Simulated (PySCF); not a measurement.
Br₃Sb (SMILES [Br][Sb]([Br])[Br]), singlet, geometry from GFN2-xTB; HF/STO-3G (PySCF; all electrons, no relativity).

A correct input:

PySCF was given this input:
```python
from pyscf import gto, scf

mol = gto.M(
    atom='''
Sb   -0.004140   -0.010644    0.885161
Br    0.534811   -2.115639   -0.452946
Br    1.572372    1.526862   -0.404293
Br   -2.101151    0.604288   -0.432567
''',
    basis='sto-3g',
    charge=0,
    spin=0,
    verbose=4,
)

mf = scf.RHF(mol)
mf.kernel()
mf.analyze()
```

It converges to -13885.50488 Eh.

Edit:
```diff
     spin=0,
+    max_memory=4,
 )
```

Problem. What happens when this is run?

Solution. max_memory was typed in GB, but PySCF reads MB. The program accepts it and gives the same energy as the correct input, -13885.50488 Eh, so here the slip costs only time: the run is several times slower (roughly 10 s against 2 s).

Edit:
```diff
     basis='sto-3g',
-    charge=0,
+    charge=1,
     spin=0,
```

Problem. What happens when this is run?

Solution. The charge was typed as 1. The program stops before any SCF cycle: `RuntimeError: Electron number 155 and spin 0 are not consistent`.

Edit:
```diff
     atom='''
-Sb   -0.004140   -0.010644    0.885161
-Br    0.534811   -2.115639   -0.452946
-Br    1.572372    1.526862   -0.404293
-Br   -2.101151    0.604288   -0.432567
+Sb   -0.00413985   -0.01064399    0.88516115
+Br    0.53481106   -2.11563932   -0.45294609
+Br    0.46881373    0.45060767    0.49832499
+Br   -2.10115080    0.60428760   -0.43256745
 ''',
```

Problem. Predict the outcome of the edited job.

Solution. Atom 3 was placed far too close to atom 1. The run ends without an error, but with the wrong result: -13859.14653 Eh against -13885.50488 Eh for the correct input (26.36 Eh). Signs: nuclear repulsion 2618.87 Eh in place of 1623.89 Eh.

Edit:
```diff
     charge=0,
-    spin=0,
+    spin=1,
 )
```

Problem. What does the program do after this edit?

Solution. spin was given the multiplicity 2S+1, but PySCF reads 2S. The program stops before any SCF cycle: `RuntimeError: Electron number 156 and spin 1 are not consistent`.
